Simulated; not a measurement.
**Which is lower?**

Two relaxed structures of CHBFSi, doublet (PBE0-D4/def2-TZVP; forces vanish, vibrations not checked).

A:

| atom | x (Å) | y (Å) | z (Å) |
| --- | --- | --- | --- |
| C1 | -0.4552 | 0.5120 | -0.2602 |
| Si2 | 0.6138 | -0.6957 | 0.3510 |
| B3 | 0.7398 | 1.1990 | 0.3166 |
| F4 | 0.5130 | -2.2786 | 0.3823 |
| H5 | -1.3605 | 0.8622 | -0.7427 |

B:

C1  (0.042, 0.067, 0.018)
Si2  (-1.380, 0.555, -0.739)
B3  (0.879, -0.903, 0.500)
F4  (1.727, -1.736, 0.981)
H5  (-1.565, 2.045, -0.914)
(Å)

Basis: def2-TZVPP; cores frozen in the correlated methods; orbitals are unrestricted. B3LYP uses VWN-RPA correlation.

Problem. Which structure is lower at CCSD(T), and by how much? (To be estimated.)

Solution. Computed: B, by 7.44 kcal/mol (electronic energy, against the other). By their contacts, A is CHBFSi ([F][Si]1[B][CH]1) and B is CHBFSi ([F][B][C][SiH]).

All methods give the same order:

| method | E(B) − E(A) (kcal/mol) |
| --- | --- |
| PBE-D4 | -9.88 |
| r2SCAN-D4 | -8.04 |
| PBE0-D4 | -7.82 |
| B3LYP-D4 | -13.90 |
| wB97M-V | -8.81 |
| HF | -9.87 |
| MP2 | -7.67 |
| CCSD | -7.06 |
| CCSD(T) | -7.44 |

T1 diagnostic: at most 0.023. ⟨S²⟩ of the unrestricted Hartree–Fock references: 0.78 to 0.79 (a pure state has 0.75).

Labels in which every atom is bracketed show which atoms are joined, not bond orders.

For scale, one of the runs: CCSD(T)/def2-TZVPP, 149 basis functions, launched by `dft run in.yaml --threads 2 --pin off --events-out ev --progress --plain --max-ram 4352MiB`. Hardware: 2 CPU threads of an Arm Neoverse V2, shared host. Wall time 58 s; peak host memory 2.2 GiB.
